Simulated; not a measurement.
Reactions of `[OH][Nb]([OH])([F])=[S]`.

Gas-phase electronic energies from the program, PBE0-D4/def2-TZVP geometries. CBS: MP2 limit from def2 TZ/QZ plus the TZ coupled-cluster correction, frozen cores. This one scheme is used for every species. DFT in def2-TZVPP. def2 core potentials past Kr. For Nb outer-core shells are correlated without core-valence functions, which leaves a few kJ/mol of doubt a bond. Each species was taken in one conformer, which may not be the lowest.

```json
{"reaction": "`[OH][Nb]([OH])([F])=[S]` + H₂O → `[OH][Nb]([OH])([OH])=[S]` + H–F", "B97M-V (kJ/mol)": "42", "RPA@PBE/def2-TZVPP (kJ/mol)": "33", "PBE-D4 (kJ/mol)": "38", "ωB97M-V (kJ/mol)": "37", "CCSD(T)/CBS(def2) (kJ/mol)": "31"}
{"reaction": "`[OH][Nb]([OH])([F])=[S]` + NH₃ → `[NH2][Nb]([OH])([F])=[S]` + H₂O", "B97M-V (kJ/mol)": "53", "RPA@PBE/def2-TZVPP (kJ/mol)": "44", "PBE-D4 (kJ/mol)": "47", "ωB97M-V (kJ/mol)": "48", "CCSD(T)/CBS(def2) (kJ/mol)": "41"}
{"reaction": "`[OH][Nb]([OH])([F])=[S]` + CH₄ → `[CH3][Nb]([OH])([OH])=[S]` + H–F", "B97M-V (kJ/mol)": "198", "RPA@PBE/def2-TZVPP (kJ/mol)": "174", "PBE-D4 (kJ/mol)": "185", "ωB97M-V (kJ/mol)": "184", "CCSD(T)/CBS(def2) (kJ/mol)": "169"}
{"reaction": "`[OH][Nb]([OH])([F])=[S]` + CH₄ → `[CH3][Nb]([OH])([F])=[S]` + H₂O", "B97M-V (kJ/mol)": "159", "RPA@PBE/def2-TZVPP (kJ/mol)": "144", "PBE-D4 (kJ/mol)": "150", "ωB97M-V (kJ/mol)": "151", "CCSD(T)/CBS(def2) (kJ/mol)": "142"}
{"reaction": "`[OH][Nb]([OH])([F])=[S]` + HCl → `[OH][Nb]([F])(=[S])[Cl]` + H₂O", "B97M-V (kJ/mol)": "-22", "RPA@PBE/def2-TZVPP (kJ/mol)": "-20", "PBE-D4 (kJ/mol)": "-23", "ωB97M-V (kJ/mol)": "-18", "CCSD(T)/CBS(def2) (kJ/mol)": "-27"}
```

Largest T1 diagnostic: 0.023, for `[OH][Nb]([OH])([OH])=[S]`.

Wall times of runs on species here (2 to 10 atoms): PBE-D4/def2-TZVPP single point (11 runs), 0.2 to 2.5 s each; B97M-V/def2-TZVPP single point (11 runs), 0.45 to 9 s each; PBE0-D4/def2-TZVP relaxation (11 runs), 0.65 to 19 s each; PBE0-D4/def2-TZVP vibrational analysis (11 runs), 0.8 to 92 s each. They ran on 2 to 4 threads of AMD EPYC 7R13 or Intel Xeon 6975P-C (where recorded). Some hosts were shared with other jobs. The program was a development build.
